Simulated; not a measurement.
The numbers below are computed, except where a source is named.
Es XL, configuration [Kr] 4d10 4f14. Level of theory: scalar-relativistic Kohn-Sham, exchange-only LDA, spin-polarised, spherical densities, point nucleus (a radial shooting solver on a logarithmic mesh with Libxc functionals).

Unscreened Slater integrals over Kohn-Sham orbitals (cm^-1). They are taken over the spin-up orbitals.

\begin{tabular}{lr}
integral & value \\ \hline
F0(4f,4f) & 671070 \\
F2(4f,4f) & 353470 \\
F4(4f,4f) & 230110 \\
F6(4f,4f) & 168170 \\
F0(4f,4d) & 645820 \\
F2(4f,4d) & 322070 \\
F4(4f,4d) & 209100 \\
G1(4f,4d) & 340640 \\
G3(4f,4d) & 231290 \\
G5(4f,4d) & 168790 \\
F0(4f,4p) & 653280 \\
F2(4f,4p) & 330660 \\
G2(4f,4p) & 270450 \\
G4(4f,4p) & 195950 \\
F0(4f,4s) & 681760 \\
G3(4f,4s) & 248450 \\
F0(4d,4d) & 633010 \\
F2(4d,4d) & 322920 \\
F4(4d,4d) & 218880 \\
F0(4d,4p) & 639210 \\
F2(4d,4p) & 327980 \\
G1(4d,4p) & 411860 \\
G3(4d,4p) & 261870 \\
F0(4d,4s) & 663490 \\
G2(4d,4s) & 328740 \\
F0(4p,4p) & 647070 \\
F2(4p,4p) & 337120 \\
F0(4p,4s) & 671790 \\
G1(4p,4s) & 445760 \\
F0(4s,4s) & 700890 \\
\end{tabular}

The calculation behind this needed 0.25 s of wall time on one thread (processor not recorded).
